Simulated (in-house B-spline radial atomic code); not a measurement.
Inner levels of fermium as electrons are removed. A shift is the extra binding of the orbital against the neutral atom ([Rn] 5f12 7s2). The density at the nucleus is averaged over the nuclear charge. Computed with a B-spline radial code for spherical atoms: Dirac-Hartree-Fock, average of the configuration, finite nuclei.

| ion | configuration | shift of 3p3/2 (eV) | shift of 3d3/2 (eV) | shift of 4d5/2 (eV) | radius of 3p3/2 (bohr) | radius of 3d3/2 (bohr) | radius of 4d5/2 (bohr) | Σ<r²> (bohr²) | change of density at nucleus (bohr⁻³) |
| --- | --- | --- | --- | --- | --- | --- | --- | --- | --- |
| Fm39+ | [Kr] 4d10 4f14 5s1 | 1318.52 | 1326.67 | 1255.55 | 0.14071 | 0.12084 | 0.31032 | 3.8897 | -14011.2 |
| Fm40+ | [Kr] 4d10 4f14 | 1375.06 | 1383.92 | 1307.71 | 0.14068 | 0.12081 | 0.30966 | 3.5725 | -31343.4 |
| Fm41+ | [Kr] 4d10 4f13 | 1461.38 | 1470.63 | 1378.54 | 0.14061 | 0.12075 | 0.30786 | 3.4324 | -30357.8 |
| Fm42+ | [Kr] 4d10 4f12 | 1549.04 | 1558.73 | 1450.24 | 0.14054 | 0.12068 | 0.30607 | 3.297 | -29336.8 |
| Fm43+ | [Kr] 4d10 4f11 | 1638.04 | 1648.23 | 1522.81 | 0.14047 | 0.12061 | 0.30429 | 3.1659 | -28280 |
| Fm44+ | [Kr] 4d10 4f10 | 1728.37 | 1739.1 | 1596.24 | 0.14039 | 0.12054 | 0.30253 | 3.039 | -27187.7 |
| Fm45+ | [Kr] 4d10 4f9 | 1820.02 | 1831.34 | 1670.52 | 0.14031 | 0.12046 | 0.30077 | 2.9161 | -26059.8 |
| Fm46+ | [Kr] 4d10 4f8 | 1912.98 | 1924.94 | 1745.66 | 0.14022 | 0.12038 | 0.29903 | 2.797 | -24896.1 |
| Fm47+ | [Kr] 4d10 4f7 | 2007.23 | 2019.9 | 1821.65 | 0.14013 | 0.1203 | 0.29729 | 2.6815 | -23696.8 |
| Fm48+ | [Kr] 4d10 4f6 | 2102.77 | 2116.21 | 1898.48 | 0.14004 | 0.12021 | 0.29557 | 2.5695 | -22461.7 |
| Fm49+ | [Kr] 4d10 4f5 | 2199.6 | 2213.86 | 1976.15 | 0.13994 | 0.12012 | 0.29386 | 2.4609 | -21191.1 |
| Fm50+ | [Kr] 4d10 4f4 | 2297.7 | 2312.84 | 2054.66 | 0.13984 | 0.12003 | 0.29217 | 2.3554 | -19884.4 |
| Fm51+ | [Kr] 4d10 4f3 | 2397.06 | 2413.15 | 2134 | 0.13973 | 0.11993 | 0.29048 | 2.253 | -18542.1 |
| Fm52+ | [Kr] 4d10 4f2 | 2497.68 | 2514.79 | 2214.18 | 0.13962 | 0.11983 | 0.28881 | 2.1535 | -17163.8 |
| Fm53+ | [Kr] 4d10 4f1 | 2599.55 | 2617.74 | 2295.18 | 0.13951 | 0.11972 | 0.28716 | 2.0568 | -15749.7 |
| Fm54+ | [Kr] 4d10 | 2702.66 | 2722 | 2377.01 | 0.13939 | 0.11961 | 0.28552 | 1.9628 | -14299.7 |
| Fm55+ | [Kr] 4d9 | 2801.66 | 2823.14 | 2457.66 | 0.13925 | 0.11962 | 0.28389 | 1.8576 | -12352.9 |
| Fm56+ | [Kr] 4d8 | 2901.51 | 2925.23 | 2538.92 | 0.1391 | 0.11949 | 0.28242 | 1.7544 | -10373 |

Run times: 19 timed runs behind this took 0.37 to 2.6 s of wall time each (median 0.79 s), on one thread (processor not recorded).
